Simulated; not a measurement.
A nudged elastic band was laid between two geometries of CH6BNO + H3N (14 atoms, charge 0, multiplicity 1).

Method: RKS revPBE-D4/6-31G*.

```json
{"movable images": "7", "climbing image": "yes", "spring": "5.0 eV/Å²", "optimiser": "quadratic models (default)", "start path": "through a guess of the saddle point", "force threshold": "0.2 eV/Å", "iteration limit": "60", "end points": "relaxed"}
```

Image 0:

```xyz
14
Properties=species:S:1:pos:R:3
B 0.456 0.166 -0.120
C 0.442 0.385 1.472
H -0.582 0.285 1.881
H 1.062 -0.376 1.986
H 0.822 1.375 1.783
N 0.988 1.186 -0.966
H 1.017 1.086 -1.978
H 1.362 2.063 -0.622
O -0.025 -0.978 -0.724
H -0.369 -1.623 -0.042
N -0.961 -2.771 1.250
H -0.665 -3.745 1.118
H -0.579 -2.472 2.155
H -1.981 -2.793 1.363
```

Image 8:

```xyz
14
Properties=species:S:1:pos:R:3
B 0.095 -0.859 -0.584
C -0.278 0.206 2.662
H -0.616 0.562 3.648
H 0.676 0.686 2.395
H -1.022 0.453 1.891
N 1.284 -0.095 -0.831
H 2.201 -0.528 -0.891
H 1.217 0.763 -1.370
O -1.125 -0.198 -0.794
H -1.873 -0.801 -0.636
N 0.153 -2.237 -0.150
H -0.627 -2.650 0.358
H 1.038 -2.627 0.170
H -0.133 -0.886 2.688
```

(1) Which bonds break or form, and what moves?

(2) Give the energies along the band, and the barrier.

(3) What is the geometry of the highest image?

The band took 17 iterations and of the order of 5 core-minutes.

Results:

(1) Bonds broken: B1–C2, N11–H14. Bonds formed: B1–N11, C2–H14. CH6BNO + H3N becomes BH5N2O + CH4.

(2) It converged. The highest image is number 5 of 0 to 8, 2.23 eV above the first end and 2.67 eV above the last; the last end lies 0.44 eV below the first. The threshold of 0.2 eV/Å is loose, so the images may lie well off the minimum-energy path. The profile has 2 maxima (images 5, 7) with wells between them (image 6): this band takes more than one step, which may be the mechanism or a detour left from its start path. Neighbouring images differ by up to 2.5 eV, so the band resolves the path poorly. The order of the stationary point at the top wasn't checked. The orbitals stay closed-shell, which can raise the energy where a bond breaks towards radicals; this wasn't checked here.

| image | path coordinate (Å) | energy (eV) | B1–C2 (Å) | N11–H14 (Å) | B1–N11 (Å) |
| --- | --- | --- | --- | --- | --- |
| 0 | 0.00 | 0.00 | 1.61 | 1.03 | 3.54 |
| 1 | 1.75 | 0.04 | 1.61 | 1.03 | 3.48 |
| 2 | 3.50 | 0.18 | 1.60 | 1.03 | 3.30 |
| 3 | 5.26 | 0.31 | 1.59 | 1.03 | 2.98 |
| 4 | 7.01 | 0.46 | 1.62 | 1.03 | 1.87 |
| 5 | 8.76 | 2.23 | 1.98 | 1.26 | 1.62 |
| 6 | 10.71 | -0.30 | 3.28 | 2.38 | 1.44 |
| 7 | 12.64 | -0.24 | 3.29 | 2.73 | 1.44 |
| 8 | 14.56 | -0.44 | 3.44 | 3.16 | 1.45 |

(3) 
```xyz
14
Properties=species:S:1:pos:R:3
B 0.021 -0.660 0.030
C -0.226 0.219 1.791
H -0.987 0.015 2.576
H 0.721 0.471 2.302
H -0.579 1.124 1.270
N 1.247 -0.148 -0.605
H 1.063 0.698 -1.150
H 2.021 0.050 0.033
O -1.167 -0.475 -0.724
H -1.938 -0.870 -0.280
N 0.195 -2.120 0.701
H -0.455 -2.846 0.386
H 1.160 -2.461 0.698
H -0.087 -1.211 1.527
```

The run took 2.6 min on 2 threads of Intel(R) Xeon(R) Platinum 8488C (Sapphire Rapids), on a shared host, peak memory 0.16 GiB.
